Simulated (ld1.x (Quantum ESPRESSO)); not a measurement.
Logarithmic derivatives: Ca, TM

- Element: Ca (Z = 20)
- Generator: ld1.x (Quantum ESPRESSO) 7.5
- Type: norm-conserving Troullier–Martins (Kleinman–Bylander form)
- Functional: Wu–Cohen
- Relativity: scalar-relativistic
- Frozen core: [Ne]
- Valence charge: 10
- Reference configuration: 3s2 3p6 3d0 4s1.5 4p0 (charge +0.5)
- Partial waves: 3p (bound): rc 1.85 bohr; 3d (bound, empty): rc 2.65 bohr; 3s (bound): rc 1.10 bohr
- Local potential: the s channel
- Core correction: none

Occupied shells without a wave of their own: 4s. They enter only through the test configuration that unscreens the potential.

The phase is arctan(r·u′/u) with u = r·R(r), unwrapped; energies in Ry, scanned from -6 to 5 Ry. A pole is an energy at which the radial function vanishes at the test radius. The pseudo phase is shifted by a multiple of π to meet the all-electron one at the reference energy, and phase errors are pseudo minus all-electron; the curves can meet again beyond the range given. Levels narrower than the energy grid can be missing from the lists of poles.

**Question.** For each channel, where are the poles, and over which energies does the pseudopotential scatter like the atom?

**Answer.**

```tsv
channel	radius (bohr)	reference energy (Ry)	poles, all-electron	poles, pseudo	unbroken range about the reference energy with phases within 0.05 rad	phase error 1 Ry above the reference energy (rad)
s	2.89	-3.70	-3.67, 1.89	-3.67, 1.83	below 4.2	-0.000
p	2.89	-2.30	-2.23, 2.68	-2.23, 2.62	below 4.9	-0.000
d	2.89	-0.37	-0.04, 3.83	-0.03, 4.73	below 0.9	+0.026
```

Phases in the d channel:

```csv
E (Ry),all-electron,pseudo
-6.00,1.427,1.427
-5.74,1.424,1.424
-5.48,1.420,1.420
-5.22,1.417,1.417
-4.96,1.412,1.412
-4.70,1.408,1.408
-4.44,1.403,1.403
-4.18,1.397,1.397
-3.92,1.391,1.391
-3.66,1.385,1.385
-3.40,1.377,1.377
-3.14,1.369,1.369
-2.88,1.359,1.359
-2.62,1.347,1.347
-2.36,1.333,1.334
-2.10,1.316,1.317
-1.84,1.295,1.296
-1.58,1.266,1.267
-1.32,1.225,1.226
-1.06,1.156,1.158
-0.80,1.009,1.012
-0.54,0.442,0.446
-0.28,-1.182,-1.181
-0.02,-1.587,-1.582
0.24,-1.732,-1.722
0.50,-1.836,-1.817
0.76,-1.947,-1.911
1.02,-2.109,-2.034
1.28,-2.409,-2.228
1.54,-3.030,-2.590
1.80,-3.783,-3.229
2.06,-4.192,-3.844
2.32,-4.388,-4.180
2.58,-4.497,-4.356
2.84,-4.568,-4.460
3.10,-4.619,-4.528
3.36,-4.657,-4.577
3.62,-4.689,-4.614
3.88,-4.717,-4.643
4.14,-4.743,-4.668
4.40,-4.768,-4.689
4.66,-4.793,-4.708
4.92,-4.821,-4.725
```

The run behind this took 1.4 s on one thread (processor not recorded).
